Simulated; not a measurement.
An input meant for the cluster Ag₄Se⁻ (charge -1, doublet).

```yaml
crystal:
  periodic: [false, false, false]
  atoms:
    - {symbol: Ag, position_ang: [-1.477561, -1.293760, -0.603636]}
    - {symbol: Ag, position_ang: [2.237791, 0.813017, 1.586933]}
    - {symbol: Ag, position_ang: [0.552574, -1.333217, 1.247749]}
    - {symbol: Ag, position_ang: [0.288843, 0.982681, -0.296928]}
    - {symbol: Se, position_ang: [-1.601646, 0.831280, -1.934118]}
basis:
  gaussian: {orbitals: def2-TZVPD}
total_charge: -1
magnetization: {spin_polarized: true, initial_magnetization: 5}
hamiltonian: {xc: {name: SPW92}}
scf: {omitted_lower_state_checks: [starts]}
output: {forces: true}
```

```sh
$ dft run in.yaml --threads 4 --pin off --events-out ev --progress --plain --max-ram 4787MiB
```

Shortened log:

```
Functional definition: SPW92
1835 factors; their error is unknown
mean field evaluation 1: about -81225.5415 eV, gradient 3.4e1 eV
mean field evaluation 2: about -81184.6949 eV, gradient 9.4e1 eV
mean field evaluation 4: about -81224.8265 eV, gradient 2.7e1 eV
mean field evaluation 8: about -81230.3174 eV, gradient 9.6e-1 eV
mean field evaluation 16: about -81230.3770 eV, gradient 3.2e-5 eV
mean field -81230.37696061 eV, -2985.1612933755 hartree, gradient 3.3e-6 eV, S^2 8.754941; 0 other end points of the search recorded, 0 dependent functions left out
reference -81230.37699906 eV, -2985.1612947882 hartree; 58, 53 occupied and 159, 164 virtual orbitals, 1835 factors
Total energy: -81230.37699906 eV, -2985.1612947882 hartree
Atom 0 at    -1.477561    -1.293760    -0.603636 Å, force    -0.046757    -0.121443     0.028672 eV/Å
Atom 1 at     2.237791     0.813017     1.586933 Å, force     0.036965    -0.067855     0.076021 eV/Å
Atom 2 at     0.552574    -1.333217     1.247749 Å, force    -0.079759     0.264811    -0.223604 eV/Å
Atom 3 at     0.288843     0.982681    -0.296928 Å, force    -0.025472    -0.014494    -0.021837 eV/Å
Atom 4 at    -1.601646     0.831280    -1.934118 Å, force     0.115022    -0.061019     0.140747 eV/Å
Dipole moment:    -0.283355     0.088234    -0.316893 e Å
Checks for a lower state left out: starts
```

In this input the spin is set far too high (5 unpaired electrons typed, 1 in the doublet as meant). The calculation finished and met its thresholds. The result belongs to that input, not to the species as meant.

In the def2 sets Ag takes a core potential; there is no spin–orbit coupling.

The run behind this (5 atoms in its input) took 11 s (wall time) on 4 threads of Arm Neoverse N1. The host was shared with other jobs. The program was a development build.
